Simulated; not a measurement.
The multiplicity was assumed; other spin states weren't computed. def2 core potentials replace the inner electrons of Mo.

Species: C8H20Mo2O6 with the pieces (SMILES) C#C, C[O-] (charge 0, multiplicity 1).

Level of theory: r2SCAN-D4/def2-SVP. No frequencies were computed at this level.

Input:
```yaml
crystal:
  periodic: [false, false, false]
  atoms:
    - { symbol: Mo, position_ang: [0.3996, 0.2668, 1.1195] }
    - { symbol: Mo, position_ang: [0.3735, 0.2878, -1.1168] }
    - { symbol: O, position_ang: [2.1965, 0.29, 1.5902] }
    - { symbol: C, position_ang: [2.9833, 0.2946, 2.7996] }
    - { symbol: H, position_ang: [2.4757, -0.3913, 3.5052] }
    - { symbol: H, position_ang: [3.9662, -0.0342, 2.6049] }
    - { symbol: H, position_ang: [2.9782, 1.2987, 3.2174] }
    - { symbol: O, position_ang: [-0.5241, 1.8891, 1.5938] }
    - { symbol: C, position_ang: [-0.9081, 2.5242, 2.8224] }
    - { symbol: H, position_ang: [-1.496, 3.4074, 2.5897] }
    - { symbol: H, position_ang: [-1.5095, 1.8313, 3.4174] }
    - { symbol: H, position_ang: [-0.0025, 2.8042, 3.3586] }
    - { symbol: O, position_ang: [-0.5678, -1.2887, 1.5893] }
    - { symbol: C, position_ang: [-0.9229, -1.9314, 2.8101] }
    - { symbol: H, position_ang: [-1.9953, -1.9217, 2.9107] }
    - { symbol: H, position_ang: [-0.5652, -2.9553, 2.794] }
    - { symbol: H, position_ang: [-0.4446, -1.4021, 3.6412] }
    - { symbol: O, position_ang: [1.2887, 1.8894, -1.5924] }
    - { symbol: C, position_ang: [1.6625, 2.511, -2.8002] }
    - { symbol: H, position_ang: [2.3751, 1.9147, -3.3213] }
    - { symbol: H, position_ang: [0.766, 2.6445, -3.4402] }
    - { symbol: H, position_ang: [2.1025, 3.4754, -2.5906] }
    - { symbol: O, position_ang: [-1.4511, 0.3039, -1.6198] }
    - { symbol: C, position_ang: [-2.1967, 0.2956, -2.8085] }
    - { symbol: H, position_ang: [-1.4898, 0.1972, -3.6421] }
    - { symbol: H, position_ang: [-2.8902, -0.5393, -2.809] }
    - { symbol: H, position_ang: [-2.7603, 1.204, -2.867] }
    - { symbol: O, position_ang: [1.3055, -1.2914, -1.5868] }
    - { symbol: C, position_ang: [1.6682, -1.9405, -2.8104] }
    - { symbol: H, position_ang: [1.4763, -2.9922, -2.7321] }
    - { symbol: H, position_ang: [1.0648, -1.5326, -3.6199] }
    - { symbol: H, position_ang: [2.7283, -1.7705, -3.0159] }
    - { symbol: C, position_ang: [-2.6549, -2.8011, 0.0079] }
    - { symbol: C, position_ang: [-3.3869, -1.8672, 0.0033] }
    - { symbol: H, position_ang: [-2.0026, -3.6514, -0.0076] }
    - { symbol: H, position_ang: [-4.0424, -1.0188, 0.0058] }
basis:
  gaussian: { orbitals: def2-svp }
hamiltonian:
  xc: r2scan
  dispersion: d4
relax:
  max_steps: 150
```

Output:

```
[...]
these checks for a lower state are left out or cut short: starts, cluster_reference, orbital_swaps, neighbouring_geometries, increment
3888 factors; their error is unknown
mean field -24593.15311631 eV, -903.7817071865 hartree, gradient 2.0e-5 eV, S^2 0.000000; 0 other end points of the search recorded, 0 dependent functions left out
reference -24593.15314368 eV, -903.7817081922 hartree; 72, 72 occupied and 286, 286 virtual orbitals, 3888 factors
relax step  35: F+E_penalty+E_count = -24593.49808879 eV  Δ(F+E_penalty+E_count) = -5.656e-3 eV  max|allowed force component| = 1.093e-1 eV/Å  Δτ_max = 0.1998 Å  (36 SCF iters, accepted)
these checks for a lower state are left out or cut short: starts, cluster_reference, orbital_swaps, neighbouring_geometries, increment
3888 factors; their error is unknown
mean field -24593.15904171 eV, -903.7819249408 hartree, gradient 2.1e-5 eV, S^2 0.000000; 0 other end points of the search recorded, 0 dependent functions left out
reference -24593.15906902 eV, -903.7819259447 hartree; 72, 72 occupied and 286, 286 virtual orbitals, 3888 factors
relax step  36: F+E_penalty+E_count = -24593.50535590 eV  Δ(F+E_penalty+E_count) = -7.267e-3 eV  max|allowed force component| = 1.094e-1 eV/Å  Δτ_max = 0.1950 Å  (37 SCF iters, accepted)
these checks for a lower state are left out or cut short: starts, cluster_reference, orbital_swaps, neighbouring_geometries, increment
3888 factors; their error is unknown
mean field -24593.16717036 eV, -903.7822236632 hartree, gradient 1.8e-5 eV, S^2 0.000000; 0 other end points of the search recorded, 0 dependent functions left out
reference -24593.16719764 eV, -903.7822246657 hartree; 72, 72 occupied and 286, 286 virtual orbitals, 3888 factors
relax step  37: F+E_penalty+E_count = -24593.51467660 eV  Δ(F+E_penalty+E_count) = -9.321e-3 eV  max|allowed force component| = 1.001e-1 eV/Å  Δτ_max = 0.1987 Å  (37 SCF iters, accepted)
these checks for a lower state are left out or cut short: starts, cluster_reference, orbital_swaps, neighbouring_geometries, increment
3888 factors; their error is unknown
mean field evaluation 288: about -24593.1749 eV, gradient 2.0e-5 eV
mean field -24593.17485048 eV, -903.7825059027 hartree, gradient 2.0e-5 eV, S^2 0.000000; 0 other end points of the search recorded, 0 dependent functions left out
reference -24593.17487777 eV, -903.7825069053 hartree; 72, 72 occupied and 286, 286 virtual orbitals, 3888 factors
relax step  38: F+E_penalty+E_count = -24593.52382055 eV  Δ(F+E_penalty+E_count) = -9.144e-3 eV  max|allowed force component| = 6.447e-2 eV/Å  Δτ_max = 0.1950 Å  (37 SCF iters, accepted)
these checks for a lower state are left out or cut short: starts, cluster_reference, orbital_swaps, neighbouring_geometries, increment
3888 factors; their error is unknown
mean field -24593.18045367 eV, -903.7827118161 hartree, gradient 2.3e-5 eV, S^2 0.000000; 0 other end points of the search recorded, 0 dependent functions left out
reference -24593.18048093 eV, -903.7827128179 hartree; 72, 72 occupied and 286, 286 virtual orbitals, 3888 factors
relax step  39: F+E_penalty+E_count = -24593.53031865 eV  Δ(F+E_penalty+E_count) = -6.498e-3 eV  max|allowed force component| = 1.355e-1 eV/Å  Δτ_max = 0.1940 Å  (36 SCF iters, accepted)
these checks for a lower state are left out or cut short: starts, cluster_reference, orbital_swaps, neighbouring_geometries, increment
3888 factors; their error is unknown
mean field -24593.18054781 eV, -903.7827152756 hartree, gradient 2.0e-5 eV, S^2 0.000000; 0 other end points of the search recorded, 0 dependent functions left out
reference -24593.18057506 eV, -903.7827162771 hartree; 72, 72 occupied and 286, 286 virtual orbitals, 3888 factors
relax step  40: F+E_penalty+E_count = -24593.53158802 eV  Δ(F+E_penalty+E_count) = -1.269e-3 eV  max|allowed force component| = 2.284e-1 eV/Å  Δτ_max = 0.1922 Å  (37 SCF iters, accepted)
these checks for a lower state are left out or cut short: starts, cluster_reference, orbital_swaps, neighbouring_geometries, increment
3888 factors; their error is unknown
mean field -24593.18247315 eV, -903.7827860304 hartree, gradient 2.0e-5 eV, S^2 0.000000; 0 other end points of the search recorded, 0 dependent functions left out
reference -24593.18250037 eV, -903.7827870309 hartree; 72, 72 occupied and 286, 286 virtual orbitals, 3888 factors
relax step  41: F+E_penalty+E_count = -24593.53305668 eV  Δ(F+E_penalty+E_count) = -1.469e-3 eV  max|allowed force component| = 2.407e-1 eV/Å  Δτ_max = 0.0726 Å  (38 SCF iters, accepted)
these checks for a lower state are left out or cut short: starts, cluster_reference, orbital_swaps, neighbouring_geometries, increment
3888 factors; their error is unknown
mean field -24593.18350413 eV, -903.7828239183 hartree, gradient 2.0e-5 eV, S^2 0.000000; 0 other end points of the search recorded, 0 dependent functions left out
reference -24593.18353136 eV, -903.7828249189 hartree; 72, 72 occupied and 286, 286 virtual orbitals, 3888 factors
relax step  42: F+E_penalty+E_count = -24593.53417597 eV  Δ(F+E_penalty+E_count) = -1.119e-3 eV  max|allowed force component| = 9.232e-2 eV/Å  Δτ_max = 0.0173 Å  (40 SCF iters, accepted)
these checks for a lower state are left out or cut short: starts, cluster_reference, orbital_swaps, neighbouring_geometries, increment
3888 factors; their error is unknown
mean field evaluation 320: about -24593.1841 eV, gradient 1.9e-4 eV
mean field -24593.18408998 eV, -903.7828454478 hartree, gradient 2.0e-5 eV, S^2 0.000000; 0 other end points of the search recorded, 0 dependent functions left out
reference -24593.18411719 eV, -903.7828464479 hartree; 72, 72 occupied and 286, 286 virtual orbitals, 3888 factors
relax step  43: F+E_penalty+E_count = -24593.53475543 eV  Δ(F+E_penalty+E_count) = -5.795e-4 eV  max|allowed force component| = 3.083e-2 eV/Å  Δτ_max = 0.0426 Å  (38 SCF iters, accepted)
these checks for a lower state are left out or cut short: starts, cluster_reference, orbital_swaps, neighbouring_geometries, increment
3888 factors; their error is unknown
mean field -24593.18447052 eV, -903.7828594325 hartree, gradient 2.6e-5 eV, S^2 0.000000; 0 other end points of the search recorded, 0 dependent functions left out
reference -24593.18449772 eV, -903.7828604320 hartree; 72, 72 occupied and 286, 286 virtual orbitals, 3888 factors
relax step  44: F+E_penalty+E_count = -24593.53515731 eV  Δ(F+E_penalty+E_count) = -4.019e-4 eV  max|allowed force component| = 5.079e-2 eV/Å  Δτ_max = 0.0514 Å  (37 SCF iters, accepted)
these checks for a lower state are left out or cut short: starts, cluster_reference, orbital_swaps, neighbouring_geometries, increment
3888 factors; their error is unknown
mean field -24593.18472193 eV, -903.7828686716 hartree, gradient 1.9e-5 eV, S^2 0.000000; 0 other end points of the search recorded, 0 dependent functions left out
reference -24593.18474911 eV, -903.7828696706 hartree; 72, 72 occupied and 286, 286 virtual orbitals, 3888 factors
relax step  45: F+E_penalty+E_count = -24593.53536310 eV  Δ(F+E_penalty+E_count) = -2.058e-4 eV  max|allowed force component| = 2.554e-2 eV/Å  Δτ_max = 0.0378 Å  (38 SCF iters, accepted)
these checks for a lower state are left out or cut short: starts, cluster_reference, orbital_swaps, neighbouring_geometries, increment
3888 factors; their error is unknown
mean field -24593.18482762 eV, -903.7828725555 hartree, gradient 1.8e-5 eV, S^2 0.000000; 0 other end points of the search recorded, 0 dependent functions left out
reference -24593.18485480 eV, -903.7828735544 hartree; 72, 72 occupied and 286, 286 virtual orbitals, 3888 factors
relax step  46: F+E_penalty+E_count = -24593.53546584 eV  Δ(F+E_penalty+E_count) = -1.027e-4 eV  max|allowed force component| = 1.015e-2 eV/Å  Δτ_max = 0.0132 Å  (38 SCF iters, accepted)
these checks for a lower state are left out or cut short: starts, cluster_reference, orbital_swaps, neighbouring_geometries, increment
3888 factors; their error is unknown
mean field -24593.18497697 eV, -903.7828780441 hartree, gradient 1.9e-5 eV, S^2 0.000000; 0 other end points of the search recorded, 0 dependent functions left out
reference -24593.18500415 eV, -903.7828790429 hartree; 72, 72 occupied and 286, 286 virtual orbitals, 3888 factors
relax step  47: F+E_penalty+E_count = -24593.53555373 eV  Δ(F+E_penalty+E_count) = -8.789e-5 eV  max|allowed force component| = 1.527e-2 eV/Å  Δτ_max = 0.0150 Å  (39 SCF iters, accepted)
these checks for a lower state are left out or cut short: starts, cluster_reference, orbital_swaps, neighbouring_geometries, increment
3888 factors; their error is unknown
mean field evaluation 352: about -24593.2999 eV, gradient 1.0e0 eV
mean field -24593.18494227 eV, -903.7828767688 hartree, gradient 1.9e-5 eV, S^2 0.000000; 0 other end points of the search recorded, 0 dependent functions left out
reference -24593.18496945 eV, -903.7828777679 hartree; 72, 72 occupied and 286, 286 virtual orbitals, 3888 factors
relax step  48: F+E_penalty+E_count = -24593.53556064 eV  Δ(F+E_penalty+E_count) = -6.904e-6 eV  max|allowed force component| = 2.058e-2 eV/Å  Δτ_max = 0.0179 Å  (38 SCF iters, accepted)
these checks for a lower state are left out or cut short: starts, cluster_reference, orbital_swaps, neighbouring_geometries, increment
3888 factors; their error is unknown
mean field -24593.18505688 eV, -903.7828809807 hartree, gradient 1.9e-5 eV, S^2 0.000000; 0 other end points of the search recorded, 0 dependent functions left out
reference -24593.18508406 eV, -903.7828819797 hartree; 72, 72 occupied and 286, 286 virtual orbitals, 3888 factors
relax step  49: F+E_penalty+E_count = -24593.53562021 eV  Δ(F+E_penalty+E_count) = -5.957e-5 eV  max|allowed force component| = 9.792e-3 eV/Å  Δτ_max = 0.0085 Å  (30 SCF iters, accepted)
3888 factors; their error is unknown
mean field evaluation 384: about -24593.1851 eV, gradient 2.3e-2 eV
mean field -24593.18505688 eV, -903.7828809807 hartree, gradient 1.9e-5 eV, S^2 0.000000; 1 other end points of the search recorded, 0 dependent functions left out
reference -24593.18508406 eV, -903.7828819797 hartree; 72, 72 occupied and 286, 286 virtual orbitals, 3888 factors
Total energy: -24593.53564739 eV, -903.7957649445 hartree
Atom 0 at     0.407268     0.403394     1.245890 Å, force     0.003478    -0.002545     0.004540 eV/Å
Atom 1 at     0.238965     0.361598    -0.946293 Å, force    -0.000711     0.003458    -0.007436 eV/Å
Atom 2 at     2.283785     0.127348     1.436233 Å, force     0.000949    -0.000294     0.000758 eV/Å
Atom 3 at     2.929216     0.071632     2.685489 Å, force     0.000413    -0.000246    -0.000474 eV/Å
Atom 4 at     2.236596     0.198352     3.546528 Å, force     0.000064     0.000230     0.000028 eV/Å
Atom 5 at     3.434760    -0.903127     2.804266 Å, force    -0.000209     0.000240    -0.000039 eV/Å
Atom 6 at     3.692435     0.867317     2.751213 Å, force    -0.000324    -0.000439    -0.000421 eV/Å
Atom 7 at    -0.250697     2.158515     1.592872 Å, force    -0.000955     0.000937    -0.001315 eV/Å
Atom 8 at    -0.356672     2.697041     2.888648 Å, force     0.000063     0.000198    -0.000164 eV/Å
Atom 9 at    -1.408576     2.956510     3.103300 Å, force     0.000828     0.000038    -0.000044 eV/Å
Atom 10 at    -0.012249     2.001606     3.685507 Å, force    -0.000281     0.000522    -0.000428 eV/Å
Atom 11 at     0.249010     3.617521     2.964617 Å, force    -0.000132    -0.000590    -0.000022 eV/Å
Atom 12 at    -0.747958    -1.072355     1.675232 Å, force    -0.002065    -0.001687    -0.000111 eV/Å
Atom 13 at    -0.996968    -1.490429     2.998084 Å, force    -0.000367    -0.002058    -0.000407 eV/Å
Atom 14 at    -2.078016    -1.430352     3.216199 Å, force     0.000337     0.000168     0.000322 eV/Å
Atom 15 at    -0.671742    -2.537523     3.131518 Å, force    -0.000768     0.001858    -0.000193 eV/Å
Atom 16 at    -0.466137    -0.873699     3.754704 Å, force     0.000463     0.000310     0.000863 eV/Å
Atom 17 at     1.391805     1.807671    -1.416051 Å, force    -0.002651    -0.002732    -0.002619 eV/Å
Atom 18 at     1.606099     2.173624    -2.756936 Å, force     0.000612    -0.001667     0.000436 eV/Å
Atom 19 at     2.678224     2.083661    -3.007621 Å, force    -0.000929     0.000323     0.001254 eV/Å
Atom 20 at     1.039730     1.546787    -3.481295 Å, force     0.001214     0.001134     0.001468 eV/Å
Atom 21 at     1.300134     3.222976    -2.916448 Å, force    -0.000283     0.000981     0.000378 eV/Å
Atom 22 at    -1.636614     0.640826    -1.121982 Å, force     0.001385     0.000620     0.001577 eV/Å
Atom 23 at    -2.275055     0.623166    -2.377165 Å, force    -0.001136    -0.000081    -0.002500 eV/Å
Atom 24 at    -1.564087     0.541556    -3.228732 Å, force    -0.000265     0.000218     0.000774 eV/Å
Atom 25 at    -2.963297    -0.238160    -2.431243 Å, force     0.000037    -0.000128     0.000206 eV/Å
Atom 26 at    -2.854167     1.553372    -2.513689 Å, force     0.000323    -0.000527     0.000560 eV/Å
Atom 27 at     0.866291    -1.405944    -1.277453 Å, force     0.000827     0.001986     0.002094 eV/Å
Atom 28 at     0.880529    -1.956572    -2.573750 Å, force    -0.000276    -0.000015    -0.001163 eV/Å
Atom 29 at     0.162072    -2.792811    -2.629707 Å, force     0.000833     0.000488    -0.000022 eV/Å
Atom 30 at     0.607614    -1.222697    -3.363899 Å, force     0.000856    -0.001317     0.001330 eV/Å
Atom 31 at     1.891041    -2.336472    -2.805884 Å, force    -0.001826     0.000772     0.000710 eV/Å
Atom 32 at    -2.138155    -2.566805    -0.693569 Å, force    -0.001864    -0.003777    -0.009783 eV/Å
Atom 33 at    -2.668921    -3.129999    -1.629868 Å, force     0.004772     0.006186     0.009792 eV/Å
Atom 34 at    -1.663652    -2.064279     0.144459 Å, force    -0.000903    -0.000453     0.001875 eV/Å
Atom 35 at    -3.142611    -3.633149    -2.452774 Å, force    -0.001512    -0.002110    -0.001827 eV/Å
Dipole moment:     0.060510     0.071364     0.060998 e Å
```

Cost: around 50 core-minutes (rough).
